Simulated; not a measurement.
Reactions of CH₃BOSe, SMILES `B[Se]C=O`.

Gas-phase electronic energies from the program, PBE0-D4/def2-TZVP geometries. CBS: MP2 limit from def2 TZ/QZ plus the TZ coupled-cluster correction, frozen cores. Functionals use def2-TZVPP. For Ge, Se outer-core shells are correlated without core-valence functions, which leaves a few kJ/mol of doubt a bond. Scalar relativity is left out up to krypton. Each species was taken in one conformer, which may not be the lowest.

| reaction | CCSD(T)/CBS(def2) (eV) |
| --- | --- |
| `B[Se]C=O` + `CCS[SiH2]C` → `B[Se][SiH2]C` + `CCSC=O` | -0.31 |
| `B[Se]C=O` + `C[SiH2][GeH2][OH]` → `[BH2][GeH2][OH]` + `C[SiH2][Se]C=O` | 0.53 |
| `B[Se]C=O` + `C[SiH2][GeH2][PH2]` → `C[SiH2][Se]C=O` + `[BH2][GeH2][PH2]` | 0.59 |
| `B[Se]C=O` + `C[SiH2][CH2][AlH][SH]` → `B[Se][CH2][AlH][SH]` + `C[SiH2]C=O` | ? |
| `B[Se]C=O` + `NCS` → `BSCN` + `O=C[SeH]` | -0.12 |

Question: Fill in the missing values. (Best estimate.)

Answer: the program gave: `B[Se]C=O` + `C[SiH2][CH2][AlH][SH]` → `B[Se][CH2][AlH][SH]` + `C[SiH2]C=O`: +0.53 eV.

Largest T1 diagnostic: 0.016, for `B[Se]C=O`.

Wall-clock times of runs on species here: CCSD(T)/def2-TZVPP single point (15 runs), 4.6 s to 16 min each. They ran on 2 to 4 threads of various AMD EPYC, Arm Neoverse and Intel Xeon processors, plus one NVIDIA H100 GPU for one of the runs. Shared hosts and GPUs; development build.
